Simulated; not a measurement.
Reactions of CH6BFOSi (`BC[SiH](O)F`).

Computed with an electronic-structure code on PBE0-D4/def2-TZVP structures; ΔE is electronic, products minus reactants. CCSD(T)/CBS adds triple-zeta CCSD(T) − MP2 to the extrapolated MP2 energy (def2 sets, frozen cores). This one scheme is used for every species. Functionals use def2-TZVPP. Open shells (•) are unrestricted, without spin–orbit coupling. For As, Ge outer-core shells are correlated without core-valence functions, which leaves a few kJ/mol of doubt a bond. Scalar relativity is left out up to krypton. One conformer a species, not always the lowest.

```tsv
reaction	ωB97M-V (kJ/mol)	r2SCAN-D4 (kJ/mol)	PBE-D4 (kJ/mol)
`BC[SiH](O)F` + H₂ → `BC` + `O[SiH2]F`	6	10	10
`BC[SiH](O)F` + `N=C=O` → `BN=C=O` + `C[SiH](O)F`	-93	-95	-93
`BC[SiH](O)F` + `CN[SiH2]O` → `CN([SiH2]O)[SiH](O)F` + `BC`	-57	-57	-48
`BC[SiH](O)F` + CH₄ → `BC[SiH](C)F` + H₂O	113	115	104
`BC[SiH](O)F` + arsine → `BC[SiH2]F` + `O[AsH2]`	153	156	145
`BC[SiH](O)F` + `N=C(O)Cl` → `BOC(=N)Cl` + `C[SiH](O)F`	-81	-76	-74
`BC[SiH](O)F` + H₂ → `BC[SiH2]F` + H₂O	99	104	93
`BC[SiH](O)F` + `F[SiH2]OBS` → `O[SiH](F)O[SiH2]F` + `BCBS`	-13	-14	-7
`BC[SiH](O)F` → `[BH2]`• + `[CH2][SiH](O)F`•	476	443	468
`BC[SiH](O)F` + `[OH][GeH3]` → `O[SiH](F)[O][GeH3]` + `BC`	-117	-116	-102
```

Question: Give the CCSD(T)/CBS values in the same order. (Estimate.)

Answer: the program gave: 5, -93, -58, 110, 155, -84, 95, -19, 466, -120 kJ/mol.

Largest T1 diagnostic: 0.018, for `N=C=O`.

Wall times of runs on species here (2 to 15 atoms): PBE-D4/def2-TZVPP single point (24 runs), 0.1 to 10 s each on 2 to 4 threads, plus one NVIDIA H100 GPU for one of the runs; PBE0-D4/def2-TZVP vibrational analysis (21 runs), 0.15 s to 5.5 min each on 2 to 4 threads. They ran on various AMD EPYC, Arm Neoverse and Intel Xeon processors (where recorded). Some hosts and some GPUs were shared with other jobs. The program was a development build.
